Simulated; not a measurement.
Program: an electronic-structure code. Geometries: PBE0-D4/def2-TZVP. ΔE: electronic, gas phase. CBS: MP2 limit from def2 TZ/QZ plus the TZ coupled-cluster correction, frozen cores. This one scheme is used for every species. DFT in def2-TZVPP. For Ge outer-core shells are correlated without core-valence functions, which leaves a few kJ/mol of doubt a bond. Scalar relativity is left out up to krypton. One conformer a species, not always the lowest.

Consider the ligand exchange at a Ge–C bond: `[CH3][Zn][CH2][CH2][GeH3]` + H–F → `[F][GeH3]` + `C[CH2][Zn][CH3]`.

```
         level  ΔE (kcal/mol)
       BLYP-D4          -18.4
CCSD/CBS(def2)          -15.1
```

Q: What does CCSD(T)/CBS give? (Best estimate.)

A: Computed: -14.1 kcal/mol. The listed levels differ from it by -4.3, -1.0 kcal/mol.

Largest T1 diagnostic among the species: 0.013.

At CCSD(T), def2-SVP lies −5.0 kcal/mol from the extrapolated value and def2-TZVPP −1.1 kcal/mol. From r2SCAN to r2SCAN0 (25 % exact exchange), in def2-TZVPP and without D4, ΔE moves by +0.7 kcal/mol. The D4 term adds +3.1 kcal/mol with B3LYP and +1.8 kcal/mol with PBE0; it sums over pairs of atoms, weighted by their polarisabilities, and B3LYP, whose exchange is more repulsive, gets the larger term.

B3LYP here is the variant with VWN-RPA as its local correlation; programs differ in this.

CCSD(T)/CBS has its own doubt, a few kJ/mol and more with outer-core shells, so smaller differences from it don't rank the levels.

Wall times of runs on species here (2 to 15 atoms): CCSD(T)/def2-SVP single point (2 runs), 0.15 to 1.4 s each on 2 threads; PBE0-D4/def2-TZVP vibrational analysis (4 runs), 1.2 s to 3.3 min each on 2 threads, plus one NVIDIA H100 GPU for 2 of the runs. The processor was AMD EPYC 7R13 (where recorded). Some hosts and some GPUs were shared with other jobs. The program was a development build.
